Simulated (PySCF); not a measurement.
C2H6AlNO2, neutral, multiplicity 1.

```xyz
12

Al    -0.1421     0.3538    -1.2740
H     -1.1318    -0.6513    -2.0164
O      1.5652     0.2458    -1.5463
H      1.9049     0.0209    -2.4135
O     -0.8155     1.9074    -0.9410
H     -0.2458     2.6409    -0.7043
C     -0.2719    -1.5857     2.9455
C     -0.1985    -0.9650     1.6418
N     -0.1402    -0.4708     0.6045
H     -0.6307    -0.8556     3.6849
H      0.7243    -1.9432     3.2428
H     -0.9667    -2.4370     2.9118
```

Coordinates come from a PBE0-D3(BJ)/def2-SVP optimisation. The structure was generated by enumeration; whether it is a known compound was not checked. One conformer was computed; it need not be the lowest.

All values below come from B3LYP/pcSseg-1 in PySCF. Non-relativistic, no solvent.

Task: Give the absolute GIAO shielding of each atom: isotropic value and principal components (ppm). (Estimate from the structure and the level; the computed values follow.)

Result: 
```json
[
 {"atom": "Al1", "σ(iso)": "469.6", "σ11": "400.7", "σ22": "503.6", "σ33": "504.6", "span": "103.9"},
 {"atom": "H2", "σ(iso)": "27.9", "σ11": "24.9", "σ22": "25.7", "σ33": "33.2", "span": "8.2"},
 {"atom": "O3", "σ(iso)": "305.3", "σ11": "267.7", "σ22": "307.4", "σ33": "340.8", "span": "73.1"},
 {"atom": "H4", "σ(iso)": "31.0", "σ11": "24.1", "σ22": "24.7", "σ33": "44.1", "span": "20.0"},
 {"atom": "O5", "σ(iso)": "305.2", "σ11": "269.4", "σ22": "307.0", "σ33": "339.2", "span": "69.8"},
 {"atom": "H6", "σ(iso)": "30.9", "σ11": "24.0", "σ22": "25.3", "σ33": "43.6", "span": "19.6"},
 {"atom": "C7", "σ(iso)": "178.8", "σ11": "170.6", "σ22": "170.6", "σ33": "195.0", "span": "24.4"},
 {"atom": "C8", "σ(iso)": "60.7", "σ11": "-46.2", "σ22": "-44.2", "σ33": "272.6", "span": "318.8"},
 {"atom": "N9", "σ(iso)": "16.5", "σ11": "-138.7", "σ22": "-134.3", "σ33": "322.6", "span": "461.4"},
 {"atom": "H10", "σ(iso)": "29.2", "σ11": "24.5", "σ22": "27.2", "σ33": "35.9", "span": "11.4"},
 {"atom": "H11", "σ(iso)": "29.2", "σ11": "24.5", "σ22": "27.2", "σ33": "35.9", "span": "11.4"},
 {"atom": "H12", "σ(iso)": "29.2", "σ11": "24.5", "σ22": "27.1", "σ33": "35.9", "span": "11.3"}
]
```
